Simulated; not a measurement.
Species: H3BGeO, SMILES `[BH2][Ge][OH]` (charge 0, multiplicity 1).

**Question.** Give a relaxed geometry from B3LYP-D3(BJ)/def2-TZVP.

**Answer.** Several could match; the one computed here: the end point of this relaxation (other conformers can exist; outside a Z-matrix the atoms follow the SMILES, hydrogens last).
Z-matrix (Å, degrees):
```
B
H 1 1.1966
H 1 1.1966 2 116.19
Ge 1 2.1275 2 121.78 3 -174.34
O 4 1.8154 1 98.73 2 -92.93
H 5 0.9626 4 116.80 1 -0.02
```
